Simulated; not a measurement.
Calculated with an electronic-structure code (gas phase, PBE0-D4/def2-TZVP geometries, no zero-point term in ΔE). CBS: MP2 limit from def2 TZ/QZ plus the TZ coupled-cluster correction, frozen cores. DFT in def2-TZVPP. B3LYP here is the variant with VWN-RPA as its local correlation; programs differ in this. def2 core potentials past Kr. For Sn outer-core shells are correlated without core-valence functions, which leaves a few kJ/mol of doubt a bond. Each species was taken in one conformer, which may not be the lowest.

Reaction (redistribution): `[BH2][SnH2][C]#C` + `C[SiH2]BCl` → `C#[C][SnH2][Cl]` + `BB[SiH2]C`

`[BH2][SnH2][C]#C`:

```xyz
9

B    -1.856   -0.406    0.810
Sn   -0.415    0.278   -0.765
C     1.560    0.116   -0.103
C     2.690    0.010    0.310
H    -3.029   -0.376    0.593
H    -1.470   -0.801    1.867
H    -0.647    1.916   -1.190
H    -0.522   -0.655   -2.192
H     3.689   -0.081    0.669
```

`C[SiH2]BCl`:

```xyz
10

C     0.814    1.191    0.358
Si    0.400   -0.426   -0.490
B    -1.422   -1.147   -0.011
Cl   -2.458   -0.286    1.098
H     0.793    1.072    1.444
H     1.806    1.544    0.071
H     0.086    1.961    0.093
H     1.404   -1.476   -0.141
H     0.446   -0.270   -1.974
H    -1.870   -2.165   -0.447
```

`C#[C][SnH2][Cl]`:

Cartesian coordinates in Å:
```
C -0.171 -0.692 2.039
C -0.117 -0.266 0.912
Sn -0.043 0.483 -1.017
Cl 1.566 -0.761 -2.146
H -0.214 -1.073 3.034
H -1.517 0.218 -1.814
H 0.496 2.091 -1.009
```

`BB[SiH2]C`:

Z-matrix (Å, degrees):
```
Si
B 1 2.029
C 1 1.879 2 111.8
H 1 1.495 2 105.0 3 -119.8
H 1 1.491 2 113.2 3 124.1
B 2 1.605 1 115.0 3 -130.7
H 2 1.197 1 115.2 3 49.4
H 3 1.092 1 110.6 2 -57.1
H 3 1.092 1 110.9 2 62.9
H 3 1.092 1 110.5 2 -177.4
H 6 1.201 2 122.8 1 -84.9
H 6 1.202 2 120.8 1 88.0
```

CCSD(T)/CBS gives -11.6 kJ/mol.

Problem. Another level gave -21.7 kJ/mol. Which?
A. PBE-QIDH/def2-TZVPP
B. CCSD/def2-TZVPP
C. r2SCAN-D4/def2-TZVPP
D. B3LYP-D4/def2-TZVPP

Solution. D. B3LYP-D4 -21.7, CCSD/def2-TZVPP -5.9, PBE-QIDH -11.8, r2SCAN-D4 -26.1 kJ/mol.

Largest T1 diagnostic among the species: 0.014.

Leaving LDA and LC-ωPBE aside and taking each functional with its dispersion term where it has one, the values, not all of them listed here, spread over 27.6 kJ/mol, from B97M-V to PBE-QIDH. LDA lies +4.1 kJ/mol from PBE without D4. In def2-TZVPP, CCSD(T) changes the Hartree–Fock value by +16.2 kJ/mol (the triples alone add +1.6 kJ/mol) and MP2 changes it by +18.3 kJ/mol. From BLYP to BHLYP (50 % exact exchange), in def2-TZVPP and without D4, ΔE moves by +3.5 kJ/mol.

CCSD(T)/CBS has its own doubt, a few kJ/mol and more with outer-core shells, so smaller differences from it don't rank the levels.

Wall times of runs on species here (7 to 12 atoms): LC-wPBE/def2-TZVPP single point (4 runs), 2.2 to 7 s each on 2 threads; PBE0-D4/def2-TZVPP single point (4 runs), 2.4 to 8.5 s each on 2 threads; B3LYP-D4/def2-TZVPP single point (4 runs), 3.8 to 12 s each on 2 threads; B97M-V/def2-TZVPP single point (4 runs), 6 to 15 s each on 2 threads; CCSD(T)/def2-TZVPP single point (4 runs), 5.5 s to 10 min each on 2 threads, plus one NVIDIA H100 GPU for one of the runs; PBE0-D4/def2-TZVP vibrational analysis (3 runs), 98 s to 3.5 min each on 2 threads. They ran on various Arm Neoverse and Intel Xeon processors (where recorded). Some hosts and some GPUs were shared with other jobs. The program was a development build.
